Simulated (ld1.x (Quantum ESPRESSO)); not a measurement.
# Configuration tests for Th (TM)

thorium (Th), norm-conserving Troullier–Martins (Kleinman–Bylander form), made with ld1.x (Quantum ESPRESSO) 7.5 (PBE, scalar-relativistic). Core [Xe] 4f14 5d10, reference 5f0 6s2 6p6 6d2 7s1 7p0 (charge +1). Waves: 6s (bound): rc 2.06 bohr; 6p (bound): rc 3.36 bohr; 5f (bound, empty): rc 1.74 bohr; 6d (bound): rc 4.36 bohr. Local part: the d channel. Core correction: Bessel-smoothed model core, default radius (core density twice the valence density).

Occupied shells without a wave of their own: 7s. They enter only through the test configuration that unscreens the potential, and ld1.x also counts them in the model core charge.

Energies are relative to the spin-unpolarised reference configuration 5f0 6s2 6p6 6d2 7s1 7p0; without spin polarisation the order of configurations can differ from experiment. Not all tests gave a result: 1 of 7 tests not solved or not reliable. Left out of the table: 5f1 6s2 6p6 6d1 7s2 7p0 (solver errors, printed error -3.4 eV).

ld1.x takes every shell without a wave as core, so the model core holds the 7s electrons as well and exchange and correlation see them twice. This cancels in the reference configuration, but the file is broken for other ones, and its errors say nothing about a proper core correction.

```tsv
valence configuration	charge	ΔE all-electron (eV)	error AE − PS (meV)
5f0 6s2 6p6 6d2 7s2 7p0	0	-6.886	+951
5f0 6s2 6p6 6d2 7s0 7p0	+2	12.183	-1840
5f0 6s2 6p6 6d1 7s0 7p0	+3	31.001	-2502
5f0 6s2 6p6 6d1 7s2 7p0	+1	-0.685	+1345
5f0 6s2 6p6 6d2.5 7s1.5 7p0	0	-6.200	+445
5f0 6s2 6p6 6d2 7s1 7p1	0	-3.629	+31
```

These tests converged, but a pseudo level misses the all-electron one widely, so the file describes the atom poorly there or has found another state: 5f0 6s2 6p6 6d2 7s0 7p0: empty 7s by 2.4 eV; 5f0 6s2 6p6 6d1 7s0 7p0: empty 7s by 3.2 eV.

The potential misses its own reference levels by up to 1.3 eV, so it is not fit for use.

Run time: the calculation behind this took 3.5 s of wall time on one thread (processor not recorded).
